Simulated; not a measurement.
The numbers below are computed, except where a source is named.
Polarisability of neutral uranium, [Rn] 5f3 6d1 7s2, at imaginary frequency. Level of theory: scalar-relativistic Kohn-Sham, LB94 model potential, spin-polarised, spherical densities, finite nucleus; open shells are filled with parallel spins first (spin-orbit coupling, left out, can overturn this in heavy ions); Fermi nuclear charge, rms radius 5.8571 fm (a radial shooting solver on a logarithmic mesh with Libxc functionals). Response by self-consistent Sternheimer equations with the Hartree and adiabatic LDA kernel, the relativistic mass of each level held fixed and spin-orbit coupling left out.

w (hartree)  alpha1(iw) (bohr^3)
0.00266                    114.3
0.0143                     113.4
0.0360                     108.4
0.0697                     95.75
0.118                      75.30
0.186                      52.95
0.280                      34.75
0.413                      22.31
0.605                      14.31
0.892                      9.066
1.35                       5.463
2.12                       2.996
3.59                       1.420
6.94                      0.5195
17.5                      0.1154

Static values: alpha1 = 114.3 bohr^3 (16.94 angstrom^3; uncoupled 217.7). Recommended static value: 129 bohr^3 (Schwerdtfeger and Nagle, 2023 table).

The run behind this took 2.1 s of wall time on one thread (processor not recorded).
